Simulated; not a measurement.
Reactions of CH₅BO (`CBO`).

Computed with an electronic-structure code on PBE0-D4/def2-TZVP structures; ΔE is electronic, products minus reactants. CCSD(T)/CBS is the MP2 limit (def2-TZVPP, def2-QZVPP) plus CCSD(T) − MP2 in def2-TZVPP, frozen cores. This one scheme is used for every species. Functionals use def2-TZVPP. No spin–orbit coupling; open shells (•) take unrestricted orbitals. For Se outer-core shells are correlated without core-valence functions, which leaves a few kJ/mol of doubt a bond. Scalar relativity is left out up to krypton. Each species was taken in one conformer, which may not be the lowest. Close contacts that the SMILES don't draw, and that count in the energies: O···B 1.68 Å in `BCO`.

```
                                         reaction  ωB97X-V (kJ/mol)  MP2/CBS(def2) (kJ/mol)  r2SCAN-D4 (kJ/mol)  CCSD(T)/CBS(def2) (kJ/mol)
`CBO` + `O[SiH2][SiH3]` → `CBO[SiH2][SiH3]` + H₂O                 7                       1                   8                           2
                        `CBO` + H₂S → `CBS` + H₂O                52                      41                  47                          46
                                    `CBO` → `BCO`               245                     255                 249                         251
        `CBO` + `F[C](F)F`• → `CB[O]`• + `FC(F)F`               -15                      30                 -19                          -9
        `CBO` + `N=C[SeH]` → `C/N=C/[SeH]` + `BO`                67                      68                  73                          69
                  `CBO` + `O=CO` → `CBOC=O` + H₂O                37                      31                  40                          31
                          `CBO` + H₂ → `BO` + CH₄               -16                     -12                 -11                         -15
                  `CBO` + `C#CC` → `CC#CBO` + CH₄               -47                     -51                 -55                         -48
                       `CBO` + HCl → `OBCl` + CH₄               -95                     -99                -100                         -94
                 `CBO` → `[CH2]` (triplet) + `BO`               498                     501                 471                         488
```

Largest T1 diagnostic: 0.032, for `CB[O]`•, so its coupled-cluster energy is less sure.

Wall-clock times of runs on species here (2 to 14 atoms): PBE0-D4/def2-TZVPP single point (22 runs), 0.05 to 5.5 s each; wB97X-V/def2-TZVPP single point (22 runs), 0.15 to 13 s each; PBE0-D4/def2-TZVP relaxation (22 runs), 0.15 s to 3.9 min each; PBE0-D4/def2-TZVP vibrational analysis (21 runs), 0.15 s to 4.1 min each. They ran on 2 to 4 threads of various AMD EPYC, Arm Neoverse and Intel Xeon processors (where recorded). Some hosts were shared, so the times are rough. The program was a development build.
